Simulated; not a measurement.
**One elementary step**

Start structure (C3H10Si, closed shell), relaxed at PBE0-D4/def2-TZVP:

Si1  (-0.052, 1.095, 0.414)
C2  (1.016, -0.445, 0.544)
C3  (1.065, -1.273, -0.737)
H4  (0.505, 1.987, -0.645)
H5  (-0.005, 1.842, 1.704)
C6  (-1.829, 0.676, -0.002)
H7  (0.642, -1.052, 1.377)
H8  (2.026, -0.131, 0.833)
H9  (1.713, -2.147, -0.628)
H10  (1.445, -0.685, -1.577)
H11  (0.074, -1.637, -1.017)
H12  (-2.264, 0.023, 0.759)
H13  (-2.439, 1.580, -0.058)
H14  (-1.898, 0.166, -0.966)
(Å)

The step: C₃H₁₀Si (CC[SiH2]C) → CH₄Si ([CH3][SiH]) + C₂H₆ (CC); bonds formed: C2–H4; bonds broken: Si1–C2, Si1–H4. Basis: def2-TZVPP and def2-QZVPP; cores frozen in the correlated methods. Extrapolation: Hartree–Fock as exp(−7.88 √X), correlation as X^−2.97. Energies below are by CCSD(T) at an estimated basis limit (MP2 extrapolated from triple and quadruple zeta, plus CCSD(T) − MP2 in triple zeta).

Question: What are the electronic barrier and the energy of the step, from the start structure to the end structure? (To be estimated.)

Answer: Computed: Barrier 3.158 eV; step energy 2.239 eV (uphill); reverse barrier, their difference, 0.919 eV. Barrier and step energy count from the start structure, the reverse barrier from the end structure.

The saddle point: One imaginary mode of 1201i cm⁻¹.
```json
{"pair": "C2–H4", "start (Å)": "2.75", "saddle (Å)": "1.53", "end (Å)": "1.12"}
{"pair": "Si1–C2", "start (Å)": "1.88", "saddle (Å)": "2.27", "end (Å)": "2.92"}
{"pair": "Si1–H4", "start (Å)": "1.49", "saddle (Å)": "1.51", "end (Å)": "2.08"}
```

Zero-point energy (harmonic, PBE0-D4): ZPE is 3.236 eV at the start and 3.166 eV at the saddle, so the barrier goes from 3.158 to 3.088 eV.

T1 diagnostic: at most 0.014. The restricted Hartree–Fock reference is unstable towards an unrestricted one at one or more of these structures.

Losses and insertions of silylenes and their heavier kin drive the gas-phase chemistry of silicon and germanium vapour deposition.

Labels in which every atom is bracketed show which atoms are joined, not bond orders.

For scale, one of the runs: CCSD(T)/def2-TZVPP, 275 basis functions, launched by `dft run in.yaml --threads 4 --pin off --events-out ev --progress --plain --max-ram 9574MiB`. The run took 2.2 min on 4 CPU threads of an Arm Neoverse V2 (shared host), with 7.4 GiB of host memory at its peak.
